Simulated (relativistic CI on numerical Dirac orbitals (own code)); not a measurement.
# Sg41+: q coefficients and field-shift factors

Computed by Dirac-Coulomb-Breit CI, KLI orbitals optimised for each configuration, derivatives by finite differences, unscaled Slater integrals, QED left out (own radial code, finite nucleus).

Configuration list (outside the closed core [Kr] 4d10 4f14): 5s2 5p3, 5s 5p4, 5s2 5p2 5d, 5p5, 5s2 5p 5d2, 5s2 5p2 5f, 5s 5p3 5d, 5s2 5p 5f2. Levels of other configurations are missing.

With x = (α/α₀)² − 1 an excitation energy changes as ω = ω₀ + qx; K = 2q/ω₀ is the relative enhancement. Terms are leading LS components, so labels can repeat. The field-shift factor is F = δν/δ⟨r²⟩ for the transition from the lowest level.

Lowest level 5s2 5p3 2P°_3/2.

| Level | ω₀ (cm⁻¹) | q (cm⁻¹) | F (GHz/fm²) |
| --- | --- | --- | --- |
| 5s2 5p2 5d 2D_3/2 | 1219711 | 68290 | 162 |
| 5s2 5p3 4S°_3/2 | 1432258 | 2.396e+06 | -3130 |
| 5s2 5p3 2D°_5/2 | 1466577 | 2.387e+06 | -3120 |
| 5s2 5p3 2P°_1/2 | 1513221 | 2.392e+06 | -3120 |
| 5s2 5p2 5d 2D_5/2 | 1525905 | 346300 | 160 |
| 5s 5p4 4P_5/2 | 2251706 | 2.611e+06 | -16700 |
| 5s 5p4 2S_1/2 | 2358226 | 2.616e+06 | -16500 |
| 5s 5p4 2P_3/2 | 2369329 | 2.594e+06 | -16000 |
| 5s2 5p2 5d 4F_5/2 | 2650100 | 2.464e+06 | -2950 |
| 5s2 5p2 5d 4D_1/2 | 2654389 | 2.47e+06 | -2980 |
| 5s2 5p2 5d 4F_3/2 | 2655700 | 2.471e+06 | -3110 |
| 5s2 5p2 5d 2G_7/2 | 2686972 | 2.462e+06 | -2920 |
| 5s2 5p2 5d 2D_5/2 | 2779970 | 2.435e+06 | -3010 |

At this charge energies of transitions that change n are usually good to better than 1 %, and those within a shell (Δn = 0) to a few per cent.

(1) Which transition from the lowest level has the largest |K|?

Results:

(1) 5s2 5p3 4S°_3/2 at 1432258 cm⁻¹, K = 3.35.
